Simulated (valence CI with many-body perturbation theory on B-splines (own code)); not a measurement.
Results of a calculation; reference values are marked as such.
**Th LI: what each term of the Hamiltonian does**

Method: valence CI with perturbative core correlation (CI+MBPT): four valence electrons over a frozen Dirac-Fock core [Kr], a basis of 9 s, 9 p, 10 d, 8 f, 5 g, 3 h, 1 i functions for each j, with the one-electron correlation potential Σ1, the two-electron term Σ2, the three-electron term Σ3, Breit, model QED; selected CI, second order for the rest (own B-spline code, finite nucleus).

The last digits are not significant, and no measured levels were compared; by estimate large intervals hold to a few tenths of a per cent, small ones and those within an open d or f shell to about a per cent. The list stops below the first excitations out of the core. Only levels of the ground parity were solved; by the run's estimate the other parity begins above the list, which can be wrong where configurations are misplaced.

Each rung adds one term. CI alone is the Dirac-Coulomb CI over the frozen core; QED comes last and gives the full result, which names the levels. Energies are above (4d3/2^4) J=0 on the same rung, in cm⁻¹.

Levels are named by their leading jj configuration (3d3/2^4 stands for four electrons in 3d with j = 3/2), which in mixed levels can hold well under half, so a name can repeat and another be missing. Letters in brackets count levels of one name in rising energy.

```csv
Level,CI alone,Σ1,Σ2,Σ3,Breit,QED,Full
(4d3/2^3 4d5/2) J=1,382852,+1297,+915,+686,-7350,+1025,379425
(4d3/2^3 4d5/2) J=4,442306,+1326,-2263,-280,-9745,+1026,432371
(4d3/2^3 4d5/2) J=2,452393,+1337,-1508,+60,-8481,+1045,444846
(4d3/2^3 4d5/2) J=3,466582,+1339,-2627,-352,-8644,+1038,457335
(4d3/2^2 4d5/2^2) J=2 [a],803371,+2572,+1000,+641,-14753,+2033,794866
(4d3/2^2 4d5/2^2) J=0 [a],802989,+2587,+2438,-70,-14269,+2047,795723
(4d3/2^2 4d5/2^2) J=4 [a],822704,+2614,-424,+394,-16637,+2056,810707
(4d3/2^2 4d5/2^2) J=3 [a],827651,+2613,-583,+73,-15715,+2054,816094
(4d3/2^2 4d5/2^2) J=5,850208,+2627,-2674,-135,-17781,+2048,834294
(4d3/2^2 4d5/2^2) J=6,868160,+2644,-3982,-79,-19357,+2049,849436
(4d3/2^2 4d5/2^2) J=1,864762,+2621,-646,-167,-15204,+2058,853424
(4d3/2^2 4d5/2^2) J=3 [b],879277,+2612,-2321,-442,-16247,+2043,864922
(4d3/2^2 4d5/2^2) J=4 [b],887602,+2634,-2693,-1203,-17420,+2057,870975
(4d3/2^2 4d5/2^2) J=2 [b],890245,+2622,-1845,-381,-16174,+2056,876523
(4d3/2^2 4d5/2^2) J=2 [c],939053,+2609,+548,-910,-15103,+2055,928252
(4d3/2^2 4d5/2^2) J=4 [c],964745,+2633,-3726,-1025,-16294,+2061,948395
(4d3/2^2 4d5/2^2) J=2 [d],1016440,+2652,-2991,-1896,-15154,+2075,1001120
(4d3/2^2 4d5/2^2) J=0 [b],1083950,+2673,-1082,-2230,-14142,+2100,1071270
(4d3/2 4d5/2^3) J=4 [a],1242380,+3886,+1530,-178,-23375,+3072,1227320
```

The middle columns are the shifts that each term adds.

Task: How does the ionisation energy move along the ladder, and which term matters most?

Result: CI alone 2862.3, + Σ1 2865.3, + Σ2 2868.0, + Σ3 2868.0, + Breit 2865.5, + QED 2865.7 eV. The largest step is Σ1, 3.0 eV. NIST lists 2864 ± 4 eV (theoretical).

The run behind this needed 2.3 min of wall time on one thread of AMD EPYC 7R43 (Zen 3). The host was shared, so the time is rough.
